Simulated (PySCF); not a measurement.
Cu(AsH3)(OMe), CH₆AsCuO (singlet state).
Bonds: Cu1–As2, Cu1–O6, O6–C7. Hydrogens: H3, H4, H5 on As2; H8, H9, H10 on C7.

Computed by this run: PBE0-D3(BJ)/def2-SVP geometry optimisation, gas phase in PySCF 2.14.0; density fitting, grid level 1; the optimiser is geomeTRIC in internal coordinates, started from a GFN2-xTB structure with every atom displaced at random (about 0.03 Å).

Step 0: E = -108629.7269 eV
```
atom  x, y, z in Å  |  force x, y, z in eV/Å
Cu1     0.0794   -0.6071    0.1333   -0.165   0.234  -0.234
As2     0.0302   -0.6578    2.3576    0.129  -0.608  -0.859
H3      0.9624    0.1066    3.1609    1.076   0.990   0.490
H4      0.3549   -1.8906    3.1164   -0.067  -0.708   0.190
H5     -1.1086   -0.2459    3.1768   -1.045   0.193   0.394
O6     -0.0085   -0.4497   -1.6385    0.135  -0.916   0.584
C7     -0.0217    0.6673   -2.4152   -0.766   0.089   2.424
H8     -0.9239    1.2734   -2.2613   -0.534   0.452  -0.005
H9     -0.0383    0.3895   -3.4141    0.230  -0.476  -2.845
H10     0.7986    1.3376   -2.2114    1.007   0.750  -0.140
```

Q: Estimate the geometry and energy of step 1. (The exact step hangs on the optimiser's Hessian estimate; all steps are aligned on step 0, rigid shifts and turns removed.)

A: E = -108630.0067 eV, largest force 0.606 eV/Å
```
atom  x, y, z in Å  |  force x, y, z in eV/Å
Cu1     0.0666   -0.5902    0.1569   -0.112   0.200  -0.066
As2     0.0538   -0.6680    2.3934    0.162  -0.066   0.580
H3      1.0457    0.1779    3.1902   -0.176  -0.126  -0.208
H4      0.3297   -1.9696    3.1341   -0.038   0.124  -0.107
H5     -1.1746   -0.2788    3.2036    0.111  -0.029  -0.181
O6     -0.0173   -0.4562   -1.6158    0.024   0.162  -0.253
C7     -0.0362    0.6662   -2.4183   -0.141  -0.184   0.420
H8     -0.9480    1.3026   -2.2960    0.037  -0.084   0.003
H9     -0.0160    0.3823   -3.4887    0.055  -0.003  -0.118
H10     0.8210    1.3571   -2.2551    0.078   0.005  -0.069
```

The energy changes by -0.2798 eV. The first-order estimate −F·Δx gives -0.5994 eV and the mean of the old and new forces, exact on a quadratic surface, -0.2909 eV. The step makes an angle of 53° with the force vector and moves no atom by more than 0.113 Å.

What follows is the cost of the whole optimisation. On one thread of an Arm Neoverse V1, shared host, this took 52 s wall and 0.49 GiB of memory at its peak.
